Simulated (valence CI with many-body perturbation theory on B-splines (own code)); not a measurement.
## Questions on Md80+

Calculated by configuration interaction combined with many-body perturbation theory (CI+MBPT): three valence electrons over a frozen Dirac-Fock core [Ar], a basis of 7 s, 7 p, 8 d, 6 f, 4 g, 1 h functions for each j, with the one-electron correlation potential Σ1 (screened to all orders), the two-electron term Σ2, the three-electron term Σ3, Breit, model QED; selected single and double excitations, second order for the rest, scaled by the run's own slope (own B-spline code, finite nucleus).

The last digits are not significant, and no measured levels were compared; by estimate large intervals hold to a few tenths of a per cent, small ones and those within an open d or f shell to about a per cent. Excitations out of the core, of the other parity, are not computed and may begin above about 354 eV (a cautious bound); beyond it only levels of the ground parity were kept, without lifetimes. Only levels of the ground parity were solved; by the run's estimate the other parity begins above the list, which can be wrong where configurations are misplaced.

Levels are named by their leading jj configuration (3d3/2^4 stands for four electrons in 3d with j = 3/2), which in mixed levels can hold well under half, so a name can repeat and another be missing.

Rates and lifetimes use the calculated energies. Strong lines usually hold to 10 to 20 %, long lifetimes can be off by a factor of two.

(1) What is the ground level?

(2) What is the ionisation energy?

(3) How well does LS coupling describe the low levels?

Results:

(1) (3d3/2^3) J=3/2, composition 44 % 3d³ ²D + 37 % 3d³ ⁴F + 13 % 3d³ ²P, g = 0.752.

(2) 11133 eV; NIST lists 11130 ± 150 eV (theoretical).

(3) Among the lowest 16 levels the leading LS term, summed over configurations, holds 59 % on average. For single configurations the figures are 59 % in LS and 100 % in jj coupling. Terms mix most in the J = 3/2 level at 23.020 Ry, where the leading one holds 38 %.

The calculation behind this took 13 s of wall time on one thread of Intel Xeon at 2.3 GHz. The host was shared with other jobs, which can slow a run.
